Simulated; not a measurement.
# B19P19H44 rod of 8 cages (charge 0, multiplicity 1)

These are PBE-D3(BJ)/def2-SVP values and carry that method's errors.

```yaml
HOMO: -4.13 eV
dipole_moment: 46.60 D
LUMO: -3.24 eV
HOMO–LUMO gap: 0.89 eV
vertical ionisation energy (Delta-SCF): 5.77 eV
vertical electron affinity (Delta-SCF): 1.60 eV
total_energy: -6978.9872 Ha
```

Bonded distances (Å): B1–P2 1.953, B1–P3 1.975, B1–P4 1.949, B1–H39 1.222, P2–B5 1.953, P2–B7 1.976, P2–H40 1.443, P3–B6 1.969, P3–B8 1.975, P3–B9 1.958, P4–B10 1.976, P4–B11 1.955, P4–H41 1.443, B5–P12 1.980, B5–P19 1.956, B5–H42 1.224, B6–P12 1.961, B6–H43 1.227, B6–H44 1.227, B7–P13 1.974, B7–P14 1.932, B7–P20 1.946, B8–P13 1.953, B8–P15 1.950, B8–H45 1.223, B9–P16 1.967, B9–H46 1.226, B9–H47 1.226, B10–P14 1.947, B10–P15 1.977, B10–P21 1.935, B11–P16 1.975, B11–P22 1.949, B11–H48 1.222, P12–B17 1.979, P12–B23 1.974, P13–B17 1.953, P13–H49 1.443, P14–H50 1.435, P14–H51 1.436, P15–B18 1.955, P15–H52 1.443, P16–B18 1.975, P16–B25 1.964, B17–P27 1.956, B17–H53 1.224, B18–P28 1.948, B18–H54 1.222, P19–B24 1.970, P19–B29 1.961, P19–H55 1.439, P20–B24 1.936, P20–H56 1.437, P20–H57 1.436, P21–B26 1.950, P21–H58 1.435, P21–H59 1.435, P22–B26 1.981, P22–B30 1.966, P22–H60 1.441, B23–P31 1.959, B23–H61 1.228, B23–H62 1.228, B24–P27 1.971, B24–H63 1.222, B25–P32 1.950, B25–H64 1.224, B25–H65 1.224, B26–P28 1.980, B26–P35 1.941, P27–B33 1.961, P27–H66 1.439, P28–B34 1.966, P28–H67 1.441, B29–P31 1.967, B29–H68 1.227, B29–H69 1.227, B30–P32 1.970, B30–P36 1.938, B30–H70 1.219, P31–B33 1.967, P31–H71 1.432, P32–B34 1.971, P32–H72 1.437, B33–H73 1.227, B33–H74 1.227, B34–P38 1.937, B34–H75 1.219, P35–B37 1.959, P35–H76 1.431, P35–H77 1.431, P36–B37 1.961, P36–H78 1.431, P36–H79 1.429, B37–P38 1.961, B37–H80 1.217, P38–H81 1.431, P38–H82 1.429. Bond angles (°): P2–B1–P3 109.1, P2–B1–P4 112.1, P2–B1–H39 109.7, P3–B1–P4 108.4, P3–B1–H39 110.9, P4–B1–H39 106.7, B1–P2–B5 112.7, B1–P2–B7 110.2, B1–P2–H40 108.6, B5–P2–B7 109.6, B5–P2–H40 112.2, B7–P2–H40 103.1, B1–P3–B6 108.8, B1–P3–B8 108.1, B1–P3–B9 109.7, B6–P3–B8 108.6, B6–P3–B9 111.7, B8–P3–B9 109.8, B1–P4–B10 109.6, B1–P4–B11 112.3, B1–P4–H41 112.8, B10–P4–B11 110.0, B10–P4–H41 103.3, B11–P4–H41 108.4, P2–B5–P12 107.5, P2–B5–P19 112.1, P2–B5–H42 106.0, P12–B5–P19 109.5, P12–B5–H42 110.5, P19–B5–H42 111.1, P3–B6–P12 111.3, P3–B6–H43 105.8, P3–B6–H44 106.1, P12–B6–H43 109.2, P12–B6–H44 109.5, H43–B6–H44 115.0, P2–B7–P13 106.5, P2–B7–P14 108.9, P2–B7–P20 109.3, P13–B7–P14 109.4, P13–B7–P20 109.6, P14–B7–P20 112.8, P3–B8–P13 109.2, P3–B8–P15 108.3, P3–B8–H45 110.9, P13–B8–P15 112.1, P13–B8–H45 109.8, P15–B8–H45 106.6, P3–B9–P16 111.2, P3–B9–H46 109.6, P3–B9–H47 109.5, P16–B9–H46 105.6, P16–B9–H47 105.6, H46–B9–H47 115.3, P4–B10–P14 109.4, P4–B10–P15 106.6, P4–B10–P21 109.4, P14–B10–P15 109.3, P14–B10–P21 112.7, P15–B10–P21 109.3, P4–B11–P16 108.9, P4–B11–P22 111.7, P4–B11–H48 109.4, P16–B11–P22 108.7, P16–B11–H48 111.0, P22–B11–H48 107.1, B5–P12–B6 110.3, B5–P12–B17 108.2, B5–P12–B23 108.6, B6–P12–B17 110.1, B6–P12–B23 111.0, B17–P12–B23 108.6, B7–P13–B8 110.0, B7–P13–B17 109.5, B7–P13–H49 103.3, B8–P13–B17 112.9, B8–P13–H49 108.6, B17–P13–H49 112.1, B7–P14–B10 113.1, B7–P14–H50 112.7, B7–P14–H51 113.0, B10–P14–H50 108.8, B10–P14–H51 108.7, H50–P14–H51 99.7, B8–P15–B10 109.8, B8–P15–B18 112.2, B8–P15–H52 112.9, B10–P15–B18 109.9, B10–P15–H52 103.3, B18–P15–H52 108.4, B9–P16–B11 109.0, B9–P16–B18 109.0, B9–P16–B25 110.5, B11–P16–B18 108.2, B11–P16–B25 110.0, B18–P16–B25 110.1, P12–B17–P13 107.5, P12–B17–P27 109.5, P12–B17–H53 110.5, P13–B17–P27 112.2, P13–B17–H53 106.1, P27–B17–H53 111.0, P15–B18–P16 109.0, P15–B18–P28 111.7, P15–B18–H54 109.5, P16–B18–P28 108.7, P16–B18–H54 110.9, P28–B18–H54 107.0, B5–P19–B24 110.9, B5–P19–B29 112.2, B5–P19–H55 108.0, B24–P19–B29 110.0, B24–P19–H55 105.1, B29–P19–H55 110.5, B7–P20–B24 114.0, B7–P20–H56 107.2, B7–P20–H57 107.4, B24–P20–H56 114.2, B24–P20–H57 113.9, H56–P20–H57 98.9, B10–P21–B26 113.3, B10–P21–H58 112.7, B10–P21–H59 112.7, B26–P21–H58 108.7, B26–P21–H59 108.7, H58–P21–H59 99.9, B11–P22–B26 110.5, B11–P22–B30 111.6, B11–P22–H60 113.4, B26–P22–B30 110.1, B26–P22–H60 103.8, B30–P22–H60 107.1, P12–B23–P31 107.4, P12–B23–H61 106.5, P12–B23–H62 106.5, P31–B23–H61 110.6, P31–B23–H62 110.5, H61–B23–H62 114.9, P19–B24–P20 108.4, P19–B24–P27 106.5, P19–B24–H63 112.8, P20–B24–P27 108.1, P20–B24–H63 108.3, P27–B24–H63 112.6, P16–B25–P32 107.8, P16–B25–H64 109.8, P16–B25–H65 109.3, P32–B25–H64 106.8, P32–B25–H65 106.5, H64–B25–H65 116.2, P21–B26–P22 108.7, P21–B26–P28 108.8, P21–B26–P35 113.2, P22–B26–P28 106.3, P22–B26–P35 109.9, P28–B26–P35 109.7, B17–P27–B24 111.0, B17–P27–B33 112.2, B17–P27–H66 108.0, B24–P27–B33 109.8, B24–P27–H66 105.0, B33–P27–H66 110.6, B18–P28–B26 110.4, B18–P28–B34 111.7, B18–P28–H67 113.4, B26–P28–B34 110.1, B26–P28–H67 103.7, B34–P28–H67 107.2, P19–B29–P31 103.7, P19–B29–H68 106.4, P19–B29–H69 107.4, P31–B29–H68 111.0, P31–B29–H69 111.8, H68–B29–H69 115.6, P22–B30–P32 106.1, P22–B30–P36 109.3, P22–B30–H70 109.1, P32–B30–P36 110.3, P32–B30–H70 111.5, P36–B30–H70 110.5, B23–P31–B29 112.8, B23–P31–B33 112.9, B23–P31–H71 107.9, B29–P31–B33 111.9, B29–P31–H71 105.4, B33–P31–H71 105.2, B25–P32–B30 111.6, B25–P32–B34 111.7, B25–P32–H72 113.4, B30–P32–B34 110.4, B30–P32–H72 104.8, B34–P32–H72 104.7, P27–B33–P31 103.7, P27–B33–H73 106.5, P27–B33–H74 107.4, P31–B33–H73 110.9, P31–B33–H74 111.8, H73–B33–H74 115.6, P28–B34–P32 106.1, P28–B34–P38 109.5, P28–B34–H75 109.2, P32–B34–P38 110.2, P32–B34–H75 111.4, P38–B34–H75 110.5, B26–P35–B37 114.0, B26–P35–H76 111.7, B26–P35–H77 111.6, B37–P35–H76 109.2, B37–P35–H77 109.0, H76–P35–H77 100.4, B30–P36–B37 114.6, B30–P36–H78 113.7, B30–P36–H79 112.4, B37–P36–H78 107.6, B37–P36–H79 107.2, H78–P36–H79 100.3, P35–B37–P36 106.0, P35–B37–P38 105.9, P35–B37–H80 111.1, P36–B37–P38 106.4, P36–B37–H80 113.4, P38–B37–H80 113.4, B34–P38–B37 114.6, B34–P38–H81 113.9, B34–P38–H82 112.3, B37–P38–H81 107.5, B37–P38–H82 107.2, H81–P38–H82 100.3.
